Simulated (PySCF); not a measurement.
Match each property card to its molecule.

Structures:
1. `CC(=O)N=C(C)C`
2. `C=C(F)/C=C/C=C/F`
3. `FP(F)P[SiH3]`

Card P (geometry PBE0-D3(BJ)/def2-SVP):
* Rotational constants A, B, C: 4.803, 1.680, 1.516 GHz
* Static isotropic polarisability (CAM-B3LYP/def2-SVPD): 73.1 au
* Lowest singlet excitation (TDDFT CAM-B3LYP/def2-SVPD): 4.70 eV (264 nm, f = 0.005)
* Point group: C1
* Dipole moment (CAM-B3LYP/def2-SVPD): 3.80 D
* Strongest line among the 6 lowest singlet transitions (TDDFT CAM-B3LYP/def2-SVPD): S5 at 7.23 eV (172 nm, f = 0.149)
* HOMO energy (CAM-B3LYP/def2-SVPD): -8.60 eV

Card Q (geometry PBE0-D3(BJ)/def2-SVP):
* Rotational constants A, B, C: 4.294, 1.539, 1.243 GHz
* Static isotropic polarisability (CAM-B3LYP/def2-SVPD): 83.1 au
* HOMO energy (CAM-B3LYP/def2-SVPD): -8.61 eV
* Strongest line among the 6 lowest singlet transitions (TDDFT CAM-B3LYP/def2-SVPD): S2 at 5.70 eV (218 nm, f = 0.174)
* Lowest singlet excitation (TDDFT CAM-B3LYP/def2-SVPD): 4.97 eV (249 nm, f = 0.010)
* Point group: C1
* Dipole moment (CAM-B3LYP/def2-SVPD): 2.12 D

Card R (geometry PBE0-D3(BJ)/def2-SVP):
- Rotational constants A, B, C: 8.613, 0.678, 0.628 GHz
- Static isotropic polarisability (CAM-B3LYP/def2-SVPD): 91.9 au
- HOMO energy (CAM-B3LYP/def2-SVPD): -7.63 eV
- Largest of the computed one-bond spin–spin couplings (means over like bonds) (B3LYP/pcJ-1, spin–dipole term left out for some pairs): 19F–13C -354.4, 19F–13C -321.5, 13C–1H +204.4, 13C–1H +174.2, 13C–1H +173.2, 13C–1H +165.3, 13C–1H +162.7, 13C–1H +161.9 Hz
- Strongest line among the 10 lowest singlet transitions (TDDFT CAM-B3LYP/def2-SVPD): S1 at 4.93 eV (251 nm, f = 1.112)
- Lowest singlet excitation (TDDFT CAM-B3LYP/def2-SVPD): 4.93 eV (251 nm, f = 1.112)

Species are written as SMILES; each is one conformer at its optimised geometry, gas phase, non-relativistic unless stated; the electronic structure was computed with PySCF and density fitting.

Which card belongs to which structure?

P = 1, Q = 3, R = 2. What ties each card to its structure:
- 1 (card P), C5H9NO, monoisotopic mass 99.1 u, 7 heavy atoms: an asymmetric top with C = 1.516 GHz, the highest such constant on the cards; polarisability 73.1 au for 54 electrons, the smallest shown; dipole 3.80 D.
- 2 (card R), C6H6F2, monoisotopic mass 116.0 u, 8 heavy atoms: an asymmetric top with C = 0.628 GHz, the lowest such constant on the cards; polarisability 91.9 au for 60 electrons, the largest shown.
- 3 (card Q), F2H4P2Si, monoisotopic mass 132.0 u, 5 heavy atoms: an asymmetric top with C = 1.243 GHz; polarisability 83.1 au for 66 electrons; dipole 2.12 D.

Wall-clock times: TDDFT CAM-B3LYP/def2-SVPD (3 runs, 9 to 16 atoms), 30 s to 3.2 min each; PBE0-D3(BJ)/def2-SVP geometry optimisation (3 runs, 9 to 16 atoms), 39 s to 2 min each; B3LYP/pcJ-1 indirect spin-spin coupling (14 atoms), 2 min. They ran on one thread of Arm Neoverse N1 or Intel Xeon 6975P-C. The times give a sense of scale, and aren't a controlled comparison. The hosts were shared with other jobs.
